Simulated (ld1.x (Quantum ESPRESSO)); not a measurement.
Values are calculated unless marked as measured or tabulated.
# Hardness and transferability of assorted potentials

Generated with ld1.x 7.5 (TM, RRKJ, ultrasoft, PAW), atompaw 4.2 or ONCVPSP 4.0.1. The cutoff is in Ry: for ld1.x and atompaw files where the sum of valence levels is converged to 10 mRy in a Bessel basis, for ONCV files where the hardest occupied wave has 1 mHa per electron of residual kinetic energy. The error is the largest all-electron minus pseudo excitation energy over each file’s own test configurations (ionisations up to +4, promotions, holes and added fractions of an electron), all of which were solved. The labels leave out finer settings (local radius, basis sizes, second energies), which also bear on the numbers. Spin-polarised tests are not counted. The rows are a selection from randomly drawn settings: files with unsolved tests, undetermined cutoffs or missed reference levels are left out.

A true bound ghost makes a file unfit for plane-wave use even where its test errors are small: the radial tests pick states by their node count and pass the ghost by.

```tsv
element	potential	cutoff (Ry)	largest error (meV)	bound ghosts
F	PAW, Wu–Cohen, non-relativistic, rc 0.80/1.30 (sp), local smoothed, core correction yes, reference 2s2 2p5	45	-15	none
Se	RRKJ, PBE, fully relativistic, rc 1.82/1.42 (sp), local smoothed, core correction yes, reference 4s2 4p4	40	+95	none
Tc	PAW, LDA (PZ), scalar-relativistic, rc 2.50/2.30/2.15 (spd), local smoothed, core correction yes, reference 4p6 4d5 5s1 5p0	21	-51	none
Np	ultrasoft, PBE, scalar-relativistic, rc 2.10/2.55/3.55/2.00 (spdf), local smoothed, core correction no, reference 5f4 6s2 6p6 6d1 7s2 7p0	35	+235	none
```

Question: Fill in the row for Ac: TM, revPBE, scalar-relativistic, rc 3.30/4.20/3.20/4.35 (spdf), local smoothed, core correction no, reference 6d1 7s2 7p0.

Answer: cutoff 8 Ry, largest error +112 meV, bound ghosts: none.

Question: Fill in the row for Mn: PAW, PBE, scalar-relativistic, rc 2.65/2.75/1.55 (spd), local smoothed, core correction yes, reference 3d5 4s2 4p0.

Answer: cutoff 45 Ry, largest error -377 meV, bound ghosts: s.

Time and hardware: 6 timed runs behind this needed 0.85 to 3.8 s of wall time each (median 1.6 s), on one thread (processor not recorded).
